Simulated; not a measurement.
The neptunium ion Np74+, configuration [Ne] 3s1.5 3p6 3d1 4d0.5 (fractional occupations, a model configuration).

Method: scalar-relativistic Kohn-Sham, r2SCAN, spin-unpolarised, spherical densities, finite nucleus; meta-GGA in the generalised Kohn-Sham scheme; Fermi nuclear charge, rms radius 5.7436 fm; computed with a radial shooting solver on a logarithmic mesh with Libxc functionals.

Energy parts (eV):
part                       energy
total                  -600249.80
kinetic                 735598.93
electron-nucleus      -1386345.55
Hartree                  57141.92
exchange-correlation     -6645.09

Orbitals (lengths in bohr, moments of r in powers of bohr):
\begin{tabular}{lrrr}
orbital & occ. & eigenvalue (eV) & <r^4> \\ \hline
1s & 2 & -125531.7 & 1.849e-07 \\
2s & 2 & -28599.56 & 0.00002426 \\
2p & 6 & -24765.64 & 0.00002197 \\
3s & 1.5 & -11151.97 & 0.0006994 \\
3p & 6 & -10050.54 & 0.0007817 \\
3d & 1 & -9265.754 & 0.0005400 \\
4d & 0.5 & -5038.632 & 0.008736 \\
\end{tabular}

The highest occupied level is 4d at -5038.6 eV. Summed over all electrons, <r^2> = 0.2535 bohr^2, which gives a Langevin (diamagnetic) susceptibility term of -0.201 x 10^-6 cm^3/mol.

The calculation behind this took 0.08 s (wall time) on one thread (processor not recorded).
